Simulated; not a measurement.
Two structures of CH$_{6}$BClO$_{2}$, closed shell, reached by relaxing down either side of one saddle point (PBE0-D4/def2-TZVP). Energies are electronic, without zero-point energy. Computed with an electronic-structure code (basis: def2-TZVPP and def2-QZVPP); correlated methods freeze the cores. Extrapolation: Hartree–Fock as exp(−7.88 √X), correlation as X^−2.97. First:

B1  (-0.661, 1.485, 0.037)
Cl2  (0.460, 2.365, -1.015)
O3  (-1.756, 0.868, -0.474)
O4  (-0.396, 1.452, 1.358)
H5  (1.544, -0.666, -0.269)
C6  (1.048, -1.615, -0.066)
H7  (-1.838, 0.961, -1.426)
H8  (-1.051, 0.945, 1.846)
H9  (1.487, -2.395, -0.687)
H10  (-0.015, -1.529, -0.290)
H11  (1.178, -1.871, 0.985)
(Å)

Second:

```
11
angstrom
B -0.7085 0.0484 0.0028
Cl 2.9485 1.6963 0.3900
O -2.0713 0.0509 -0.0677
O -0.1285 1.2264 0.4064
H 1.6560 1.5454 0.4242
C 0.2042 -1.1851 -0.3073
H -2.4438 -0.7848 -0.3536
H -0.7735 1.9150 0.5957
H -0.2260 -1.8548 -1.0558
H 0.3443 -1.7734 0.6065
H 1.1987 -0.8843 -0.6414
```

**Question.** Which bonds change from the first to the second?

**Answer.** BH₂ClO₂ ([OH][B]([OH])[Cl]) + CH₄ → CH₅BO₂ ([CH3][B]([OH])[OH]) + HCl; bonds formed: B1–C6, Cl2–H5; bonds broken: B1–Cl2, H5–C6.

**Question.** Give the saddle point's structure and its height above each. (An estimate is asked for; the value comes from the calculation.)

**Answer.** Computed: 242.0 kJ/mol above the first and 178.6 kJ/mol above the second (CCSD(T) at an estimated basis limit (MP2 extrapolated from triple and quadruple zeta, plus CCSD(T) − MP2 in triple zeta)).
B1  (-0.407, 0.373, 0.185)
Cl2  (1.138, 1.728, -0.888)
O3  (-1.498, 0.443, -0.630)
O4  (-0.434, 0.684, 1.505)
H5  (0.930, 0.153, -0.389)
C6  (0.608, -1.066, -0.015)
H7  (-1.287, 0.575, -1.557)
H8  (-1.060, 1.388, 1.694)
H9  (0.696, -1.513, -1.004)
H10  (-0.200, -1.574, 0.519)
H11  (1.514, -1.192, 0.578)
(Å)

T1 diagnostic: at most 0.012.

Labels in which every atom is bracketed show which atoms are joined, not bond orders.

For scale, one of the runs: CCSD(T)/def2-TZVPP, 250 basis functions, launched by `dft run in.yaml --threads 8 --pin off --events-out ev --progress --plain --max-ram 19148MiB`. The run took 100 s on 8 CPU threads of an Arm Neoverse V1 (shared host), with 5.6 GiB of host memory at its peak.
